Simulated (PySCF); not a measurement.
Isomers of C3H4O2SSi, mass 131.970 u with the commonest isotopes. Method used: B3LYP/def2-SVPD in PySCF (dipole) on a GFN2-xTB geometry, gas phase. One conformer each, none proved a minimum here; rigid rotors.

Question: Order these by rotational constant C, largest first.
A. `[O:1]=[C:2]1[CH2:3][S:4][SiH2:5][C:6]1=[O:7]` with O1–C2–C3–S4 -120°, C2–C3–S4–Si5 -29°, C3–S4–Si5–C6 3°, S4–Si5–C6–O7 -152°
B. `[O:1]=[CH:2][C:3](=[C:4]=[S:5])[O:6][SiH3:7]` with O1–C2–C3–C4 180°, C2–C3–O6–Si7 0°
C. `O=c1occ([SiH3])s1`
D. `[O:1]=[CH:2][Si@@H:3]1[CH2:4][C:5](=[S:6])[O:7]1` with O1–C2–Si3–C4 -127°
E. `[O:1]=[C:2]=[CH:3][S:4][SiH2:5][CH:6]=[O:7]` with C2–C3–S4–Si5 -92°, C3–S4–Si5–C6 52°, S4–Si5–C6–O7 -99°

Answer: A (1207 MHz), E (1005 MHz), C (955.7 MHz), D (820.2 MHz), B (766.5 MHz).

Question: Order these by dipole moment, smallest first.
A. `[O:1]=[C:2]=[CH:3][S:4][SiH2:5][CH:6]=[O:7]` with C2–C3–S4–Si5 -92°, C3–S4–Si5–C6 52°, S4–Si5–C6–O7 -99°
B. `[O:1]=[C:2]1[CH2:3][S:4][SiH2:5][C:6]1=[O:7]` with O1–C2–C3–S4 -120°, C2–C3–S4–Si5 -29°, C3–S4–Si5–C6 3°, S4–Si5–C6–O7 -152°
C. `O=c1occ([SiH3])s1`
D. `[O:1]=[CH:2][Si@@H:3]1[CH2:4][C:5](=[S:6])[O:7]1` with O1–C2–Si3–C4 -127°
E. `[O:1]=[CH:2][C:3](=[C:4]=[S:5])[O:6][SiH3:7]` with O1–C2–C3–C4 180°, C2–C3–O6–Si7 0°

Answer: A (2.21 D), D (2.34 D), E (2.59 D), B (2.86 D), C (4.52 D).

Question: Order these by radius of gyration √(Σ m r²/M), smallest first.
A. `[O:1]=[C:2]=[CH:3][S:4][SiH2:5][CH:6]=[O:7]` with C2–C3–S4–Si5 -92°, C3–S4–Si5–C6 52°, S4–Si5–C6–O7 -99°
B. `[O:1]=[C:2]1[CH2:3][S:4][SiH2:5][C:6]1=[O:7]` with O1–C2–C3–S4 -120°, C2–C3–S4–Si5 -29°, C3–S4–Si5–C6 3°, S4–Si5–C6–O7 -152°
C. `[O:1]=[CH:2][Si@@H:3]1[CH2:4][C:5](=[S:6])[O:7]1` with O1–C2–Si3–C4 -127°
D. `[O:1]=[CH:2][C:3](=[C:4]=[S:5])[O:6][SiH3:7]` with O1–C2–C3–C4 180°, C2–C3–O6–Si7 0°

Answer: B (1.842 Å), A (2.001 Å), C (2.213 Å), D (2.240 Å).

```
             SMILES  point group  Ia (u·Å²)  Ib (u·Å²)  Ic (u·Å²)      κ  μa (D)  μb (D)  μc (D)
    O=C=CS[SiH2]C=O           C1     241.10     312.80     503.07   0.12    1.46    1.66    0.07
O=C[Si@@H]1CC(=S)O1           C1      76.73     599.94     616.13  -0.99    1.36    1.89    0.25
   O=C1CS[SiH2]C1=O           C1     204.13     273.08     418.69   0.01    2.70    0.47    0.81
  O=CC(=C=S)O[SiH3]           Cs     112.70     552.72     659.33  -0.92    2.54    0.49    0.00
  O=c1occ([SiH3])s1           Cs     102.00     432.70     528.83  -0.89    4.38    1.09    0.00
```

Cost: 5 timed runs behind this (TDDFT B3LYP/def2-SVPD; inputs of 11 atoms) took 65 s to 1.7 min of wall time each (median 80 s), on one thread of Intel Xeon at 2.5 GHz. The hosts were shared, so the times are rough.
